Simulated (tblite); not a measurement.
Parent: `[CH3:1][C:2]([CH3:3])=[C:4]1[CH2:5][SiH2:6]1`, C5H10Si.

Structures optimised with GFN2-xTB, isolated species. One conformer each, not checked by frequencies here.

```csv
coordinate of the parent,value
C1–C2,1.500 Å
C2–C3,1.503 Å
C2=C4,1.319 Å
C4–C5,1.507 Å
C5–Si6,1.901 Å
C4–Si6,1.849 Å
C1–C2–C3,115.6°
C1–C2–C4,122.0°
C3–C2–C4,122.4°
C2–C4–C5,137.8°
C2–C4–Si6,154.1°
C5–C4–Si6,68.1°
C4–C5–Si6,64.5°
C4–Si6–C5,47.4°
```

Question: How does the shared frame change in `[CH3:1][CH2:2][O:3][CH2:4]/[C:5]([CH3:6])=[C:7]1\[CH2:8][SiH2:9]1` with C1–C2–O3–C4 177°, C2–O3–C4–C5 -69°, O3–C4–C5–C6 -61°, C7H14OSi? Atoms pair as C1 = C6, C2 = C5, C3 = C4, C4 = C7, C5 = C8, Si6 = Si9 (parent first).

Answer: 
```json
{"parent": "C1–C2", "relative": "C6–C5", "value in the relative": "1.499 Å", "change": "-0.001"}
{"parent": "C2–C3", "relative": "C5–C4", "value in the relative": "1.515 Å", "change": "+0.012"}
{"parent": "C2=C4", "relative": "C5=C7", "value in the relative": "1.319 Å", "change": "0.000"}
{"parent": "C4–C5", "relative": "C7–C8", "value in the relative": "1.506 Å", "change": "-0.001"}
{"parent": "C5–Si6", "relative": "C8–Si9", "value in the relative": "1.901 Å", "change": "0.000"}
{"parent": "C4–Si6", "relative": "C7–Si9", "value in the relative": "1.851 Å", "change": "+0.002"}
{"parent": "C1–C2–C3", "relative": "C6–C5–C4", "value in the relative": "114.9°", "change": "-0.7"}
{"parent": "C1–C2–C4", "relative": "C6–C5–C7", "value in the relative": "123.1°", "change": "+1.1"}
{"parent": "C3–C2–C4", "relative": "C4–C5–C7", "value in the relative": "122.0°", "change": "-0.4"}
{"parent": "C2–C4–C5", "relative": "C5–C7–C8", "value in the relative": "138.0°", "change": "+0.2"}
{"parent": "C2–C4–Si6", "relative": "C5–C7–Si9", "value in the relative": "153.9°", "change": "-0.2"}
{"parent": "C5–C4–Si6", "relative": "C8–C7–Si9", "value in the relative": "68.1°", "change": "0.0"}
{"parent": "C4–C5–Si6", "relative": "C7–C8–Si9", "value in the relative": "64.6°", "change": "+0.1"}
{"parent": "C4–Si6–C5", "relative": "C7–Si9–C8", "value in the relative": "47.3°", "change": "-0.1"}
```

Of the parent's bonds, C2–C3 changes most (+0.012 Å). Bonds of the relative outside the shared frame: C1–C2 1.520, C2–O3 1.411, O3–C4 1.413 Å. Point group Cs → C1.

Question: How does the shared frame change in `[CH3:1]/[C:2]([CH2:3][C:4]([Cl:5])([Cl:6])[Cl:7])=[C:8]1\[CH2:9][SiH2:10]1` with C1–C2–C3–C4 93°, C6H9Cl3Si? Atoms pair as C1 = C3, C2 = C2, C3 = C1, C4 = C8, C5 = C9, Si6 = Si10 (parent first).

Answer: 
```tsv
parent	relative	value in the relative	change
C1–C2	C3–C2	1.514 Å	+0.014
C2–C3	C2–C1	1.502 Å	-0.001
C2=C4	C2=C8	1.320 Å	+0.001
C4–C5	C8–C9	1.505 Å	-0.002
C5–Si6	C9–Si10	1.900 Å	-0.001
C4–Si6	C8–Si10	1.855 Å	+0.006
C1–C2–C3	C3–C2–C1	116.5°	+0.9
C1–C2–C4	C3–C2–C8	120.9°	-1.1
C3–C2–C4	C1–C2–C8	122.6°	+0.2
C2–C4–C5	C2–C8–C9	136.7°	-1.1
C2–C4–Si6	C2–C8–Si10	155.3°	+1.2
C5–C4–Si6	C9–C8–Si10	67.9°	-0.2
C4–C5–Si6	C8–C9–Si10	64.8°	+0.3
C4–Si6–C5	C8–Si10–C9	47.2°	-0.2
```

Of the parent's bonds, C1–C2 changes most (+0.014 Å). Bonds of the relative outside the shared frame: C3–C4 1.522, C4–Cl5 1.774, C4–Cl6 1.773, C4–Cl7 1.789 Å. Point group Cs → C1.

Question: How does the shared frame change in `[CH3:1][C:2](=[O:3])[NH:4][CH2:5]/[C:6]([CH3:7])=[C:8]1\[CH2:9][SiH2:10]1` with C1–C2–N4–C5 -176°, C2–N4–C5–C6 112°, N4–C5–C6–C7 -79°, C7H13NOSi? Atoms pair as C1 = C7, C2 = C6, C3 = C5, C4 = C8, C5 = C9, Si6 = Si10 (parent first).

Answer: 
```json
{"parent": "C1–C2", "relative": "C7–C6", "value in the relative": "1.498 Å", "change": "-0.002"}
{"parent": "C2–C3", "relative": "C6–C5", "value in the relative": "1.513 Å", "change": "+0.010"}
{"parent": "C2=C4", "relative": "C6=C8", "value in the relative": "1.320 Å", "change": "+0.001"}
{"parent": "C4–C5", "relative": "C8–C9", "value in the relative": "1.508 Å", "change": "+0.001"}
{"parent": "C5–Si6", "relative": "C9–Si10", "value in the relative": "1.901 Å", "change": "0.000"}
{"parent": "C4–Si6", "relative": "C8–Si10", "value in the relative": "1.852 Å", "change": "+0.003"}
{"parent": "C1–C2–C3", "relative": "C7–C6–C5", "value in the relative": "115.4°", "change": "-0.2"}
{"parent": "C1–C2–C4", "relative": "C7–C6–C8", "value in the relative": "123.2°", "change": "+1.2"}
{"parent": "C3–C2–C4", "relative": "C5–C6–C8", "value in the relative": "121.3°", "change": "-1.1"}
{"parent": "C2–C4–C5", "relative": "C6–C8–C9", "value in the relative": "137.3°", "change": "-0.5"}
{"parent": "C2–C4–Si6", "relative": "C6–C8–Si10", "value in the relative": "154.6°", "change": "+0.5"}
{"parent": "C5–C4–Si6", "relative": "C9–C8–Si10", "value in the relative": "68.0°", "change": "-0.1"}
{"parent": "C4–C5–Si6", "relative": "C8–C9–Si10", "value in the relative": "64.6°", "change": "+0.1"}
{"parent": "C4–Si6–C5", "relative": "C8–Si10–C9", "value in the relative": "47.3°", "change": "-0.1"}
```

Of the parent's bonds, C2–C3 changes most (+0.010 Å). Bonds of the relative outside the shared frame: C1–C2 1.517, C2=O3 1.212, C2–N4 1.352, N4–C5 1.450 Å. Point group Cs → C1.

Question: How does the shared frame change in `[CH3:1]/[C:2]([CH2:3][CH:4]([F:5])[F:6])=[C:7]1\[CH2:8][SiH2:9]1` with C1–C2–C3–C4 85°, C2–C3–C4–F5 67°, C6H10F2Si? Atoms pair as C1 = C3, C2 = C2, C3 = C1, C4 = C7, C5 = C8, Si6 = Si9 (parent first).

Answer: 
| parent | relative | value in the relative | change |
| --- | --- | --- | --- |
| C1–C2 | C3–C2 | 1.510 Å | +0.010 |
| C2–C3 | C2–C1 | 1.503 Å | 0.000 |
| C2=C4 | C2=C7 | 1.319 Å | 0.000 |
| C4–C5 | C7–C8 | 1.505 Å | -0.002 |
| C5–Si6 | C8–Si9 | 1.903 Å | +0.002 |
| C4–Si6 | C7–Si9 | 1.853 Å | +0.004 |
| C1–C2–C3 | C3–C2–C1 | 116.1° | +0.5 |
| C1–C2–C4 | C3–C2–C7 | 120.6° | -1.4 |
| C3–C2–C4 | C1–C2–C7 | 123.3° | +0.9 |
| C2–C4–C5 | C2–C7–C8 | 137.8° | 0.0 |
| C2–C4–Si6 | C2–C7–Si9 | 154.0° | -0.1 |
| C5–C4–Si6 | C8–C7–Si9 | 68.1° | 0.0 |
| C4–C5–Si6 | C7–C8–Si9 | 64.7° | +0.2 |
| C4–Si6–C5 | C7–Si9–C8 | 47.2° | -0.2 |

Of the parent's bonds, C1–C2 changes most (+0.010 Å). Bonds of the relative outside the shared frame: C3–C4 1.522, C4–F5 1.356, C4–F6 1.359 Å. Point group Cs → C1.

Question: How does the shared frame change in `[CH3:1]/[N:2]=[CH:3]\[CH2:4]/[C:5]([CH3:6])=[C:7]1/[CH2:8][SiH2:9]1` with N2–C3–C4–C5 -168°, C3–C4–C5–C6 75°, C7H13NSi? Atoms pair as C1 = C4, C2 = C5, C3 = C6, C4 = C7, C5 = C8, Si6 = Si9 (parent first).

Answer: 
```csv
parent,relative,value in the relative,change
C1–C2,C4–C5,1.502 Å,+0.002
C2–C3,C5–C6,1.503 Å,0.000
C2=C4,C5=C7,1.320 Å,+0.001
C4–C5,C7–C8,1.507 Å,0.000
C5–Si6,C8–Si9,1.900 Å,-0.001
C4–Si6,C7–Si9,1.849 Å,0.000
C1–C2–C3,C4–C5–C6,115.4°,-0.2
C1–C2–C4,C4–C5–C7,121.9°,-0.1
C3–C2–C4,C6–C5–C7,122.7°,+0.3
C2–C4–C5,C5–C7–C8,137.6°,-0.2
C2–C4–Si6,C5–C7–Si9,154.4°,+0.3
C5–C4–Si6,C8–C7–Si9,68.1°,0.0
C4–C5–Si6,C7–C8–Si9,64.5°,0.0
C4–Si6–C5,C7–Si9–C8,47.4°,0.0
```

No shared bond changes by more than 0.004 Å. Bonds of the relative outside the shared frame: C1–N2 1.432, N2=C3 1.254, C3–C4 1.512 Å. Point group Cs → C1.

All values are computed, not measured.

Cost: 6 timed runs behind this (GFN2-xTB geometry optimisation; inputs of 16 to 23 atoms) took 0.45 to 3.1 s of wall time each (median 1.3 s), on one thread of Arm Neoverse N1. The hosts were shared with other jobs, which can slow a run.
